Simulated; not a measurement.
Coupled-cluster diagnostics for Au(CO)(SiH3) (CH₃AuOSi).

Geometry of the singlet (PBE-D4/def2-SVP):

```csv
atom,x (Å),y (Å),z (Å)
Au1,0.205,-0.636,-0.584
C2,0.211,-2.020,-2.059
O3,0.007,-2.743,-2.924
Si4,-0.059,1.053,1.097
H5,0.822,2.250,0.834
H6,0.293,0.539,2.472
H7,-1.480,1.556,1.164
```

In the def2 sets Au takes a core potential; there is no spin–orbit coupling. Correlated methods freeze 7 core orbitals; core or outer-core shells of Au are correlated, in sets that lack core-valence functions.

Problem. Estimate the CCSD(T) correlation energy, the shares of MP2 and (T), T1 and the reference's ⟨S²⟩ for: charge 0, singlet, own geometry in def2-TZVPP; and the rough time on 4 threads of Intel Xeon Platinum 8488C on a shared host.

Solution. 
```tsv
state	basis	correlation (eV)	MP2 share (%)	(T) share (%)	T1	⟨S²⟩ (pure)	wall time
charge 0, singlet, own geometry	def2-TZVPP	-31.714	98.7	4.2	0.017	0.00 (0.00)	51 s
```
Customary marks for T1 are 0.02 (closed shells), 0.045 (open shells) and about 0.05 (3d metals). T1 stays under 0.02 throughout.
